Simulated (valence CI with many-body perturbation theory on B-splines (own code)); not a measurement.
# Co VI: what the settings do

Calculated by valence CI with perturbative core correlation (CI+MBPT): four valence electrons over a frozen Dirac-Fock core [Ar], a basis of 6 s, 6 p, 5 d, 5 f, 1 g functions for each j, with the one-electron correlation potential Σ1, the two-electron term Σ2, the three-electron term Σ3, Breit, model QED; selected CI, second order for the rest, scaled by the run's own slope (own B-spline code, finite nucleus).

Against 21 measured levels this calculation errs by 476 cm⁻¹ on average and by 1612 at most. Only levels of the ground parity were solved; by the run's estimate the other parity begins above the list, which can be wrong where configurations are misplaced.

The reference run has the lowest level 3d⁴ ⁵D_0 and an ionisation energy of 101.717 eV. Its largest variational space holds 9159 state functions.

Changed runs:
A. highest l with Σ1, explicit Σ2 and valence Breit (higher l get mean screening factors) 3 → 1
B. size limit of the variational space 10000 → 3000; scale of Σ1 1 → 0
C. highest l with Σ1, explicit Σ2 and valence Breit (higher l get mean screening factors) 3 → 1; selection threshold (hartree) 2e-08 → 2e-07
D. scale of Σ1 1 → 0 (bad on purpose)

Excitation energies of the reference run in cm⁻¹, and shifts in cm⁻¹:

```
                 Level  Reference       A       B       C       D
              3d⁴ ⁵D_1        198     -24     -15     -25     -14
              3d⁴ ⁵D_2        575     -63     -34     -64     -41
              3d⁴ ⁵D_3       1103    -108     -69    -109     -76
              3d⁴ ⁵D_4       1752    -148    -113    -149    -119
              3d⁴ ³H_4      27324    -148    -369    -150    -368
              3d⁴ ³H_5      27730    -160    -397    -164    -402
              3d⁴ ³P_0      27926    +177    -269    +176    -270
              3d⁴ ³H_6      28142    -140    -430    -141    -433
              3d⁴ ³P_1      29182     -14    -356     -17    -357
              3d⁴ ³F_2      30632    -229    -408    -232    -416
              3d⁴ ³F_3      30672    -217    -403    -220    -410
              3d⁴ ³F_4      30836    -198    -417    -201    -423
Ionisation energy (eV)    101.717  -2.396  -1.891  -2.396  -1.890
```

Time and hardware: 5 timed runs behind this needed 12 to 23 s of wall time each (median 19 s), on one thread of Arm Neoverse V2. The hosts were shared with other jobs, which can slow a run.
